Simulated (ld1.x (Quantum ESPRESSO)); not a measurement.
Building the RRKJ potential for At (LDA (PZ), scalar-relativistic).

- Element: astatine
- Generator: ld1.x (Quantum ESPRESSO) 7.5
- Type: norm-conserving RRKJ (Kleinman–Bylander form)
- Functional: LDA (PZ)
- Relativity: scalar-relativistic
- Frozen core: [Xe] 4f14 5d10
- Valence charge: 7
- Reference configuration: 6s2 6p5
- Partial waves: 6p (bound): rc 1.60 bohr; 6s (bound): rc 1.70 bohr
- Local potential: the s channel
- Core correction: none
- rho0: 0.01

- Cutoffs needed: 50 Ry and 80 Ry (the cutoffs (Ry, on a coarse ladder) from which the occupation-weighted sum of valence levels, in a spherical-Bessel basis at the reference potential, stays within 10 and 1 mRy of its value at 400 Ry)
- Ghost test: ghost state, extra bound levels that the all-electron valence spectrum of the same l lacks: p at -716.6 eV; a true bound ghost makes a file unfit for plane-wave use (spherical-Bessel basis up to 400 Ry, 20 bohr box)
- Largest excitation error: +113 meV (all-electron minus pseudo) for 6s2 6p1, out of 7 test configurations

Run time: the run behind this took 1.6 s of wall time on one thread (processor not recorded).
